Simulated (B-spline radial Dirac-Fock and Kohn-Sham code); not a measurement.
# L2 emission of At⁷⁺

System: At⁷⁺, [Xe] 4f14 5d10.

The run's input, task.json:

```json
{"items": [{
  "Z": 85,
  "q": 7,
  "cfg": [[1, 0, 2], [2, 0, 2], [2, 1, 6], [3, 0, 2], [3, 1, 6], [3, 2, 10], [4, 0, 2], [4, 1, 6], [4, 2, 10], [4, 3, 14], [5, 0, 2], [5, 1, 6], [5, 2, 10]],
  "A": 210,
  "rrms": 5.5391,
  "do": ["binding", "quiet", "decay"],
  "holes": ["K", "L1", "L2", "L3", "M1", "M2", "M3", "M4", "M5", "N1", "N2", "N3", "N4", "N5", "N6", "N7"]
}]}
```

Run with: `python xray_run.py task.json out`

Method: independent-particle radiative and Coulomb Auger rates from relativistic LDA hole-state orbitals, with Dirac-Fock energies. Computed with a B-spline atomic structure program.

| line | multipole | energy (eV) | width (meV) | share (%) |
| --- | --- | --- | --- | --- |
| Lη (L2-M1) | E1 | 12458.0 | 59.0 | 2.08 |
| L2-M3 | E2 | 13361.6 | 2.61 | 0.0917 |
| Lβ1 (L2-M4) | E1 | 13874.2 | 2220 | 78.0 |
| Lγ5 (L2-N1) | E1 | 15732.6 | 15.6 | 0.549 |
| L2-N3 | E2 | 16019.9 | 0.743 | 0.0262 |
| Lγ1 (L2-N4) | E1 | 16246.8 | 465 | 16.4 |
| L2-N6 | E2 | 16572.4 | 2.28 | 0.0802 |
| L2-O1 | E1 | 16581.3 | 3.67 | 0.129 |
| Lγ6 (L2-O4) | E1 | 16741.0 | 75.6 | 2.66 |

The listed lines hold 100.0 % of the radiative rate. The radiative width is 2.84 eV in the length form and 2.91 eV in the velocity form; the two differ because the transition energies are not eigenvalue differences of the potential that gave the orbitals.
